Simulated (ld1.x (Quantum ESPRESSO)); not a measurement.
Building the RRKJ potential for neptunium (PBE, non-relativistic).

* Element: Np
* Generator: ld1.x (Quantum ESPRESSO) 7.5
* Type: norm-conserving RRKJ (Kleinman–Bylander form)
* Functional: PBE
* Relativity: non-relativistic
* Frozen core: [Xe] 4f14 5d10
* Valence charge: 15
* Reference configuration: 5f5 6s2 6p6 6d0 7s2 7p0
* Partial waves: 6s (bound): rc 0.65 bohr; 6p (bound): rc 1.95 bohr; 5f (bound): rc 0.40 bohr; 6d (bound, empty): rc 2.90 bohr
* Local potential: the d channel
* Core correction: a·sin(br)/r model core inside 0.20 bohr

Occupied shells without a wave of their own: 7s. They enter only through the test configuration that unscreens the potential, and ld1.x also counts them in the model core charge.

All-electron outer shells of the reference configuration (PBE, non-relativistic, ld1.x):

```
shell  level (eV)  outermost node (bohr)  outermost maximum (bohr)
   5p     -194.04                   0.42                      0.73
   5d     -105.60                   0.42                      0.78
   6s      -34.21                   0.87                      1.54
   6p      -20.57                   0.92                      1.68
   5f       -7.21                   0.42                      0.97
   7s       -3.19                   2.02                      4.23
   6d       -2.75                   1.05                      2.35
   7p       -1.35                   2.34                      5.30
```

Is a potential produced?

No. ld1.x (Quantum ESPRESSO) 7.5 stopped with "compute_phi: phi has nodes before r_c": the RRKJ expansion in Bessel functions gave a pseudo-wave with a node inside its radius. The 6s radius of 0.65 bohr lies inside the outermost node of the all-electron wave at 0.87 bohr; The 5f radius of 0.40 bohr lies inside the outermost node of the all-electron wave at 0.42 bohr. Before that it printed "This function has    1 nodes for 0 < r <    1.949".

The run behind this lasted 0.17 s of wall time on one thread (processor not recorded).
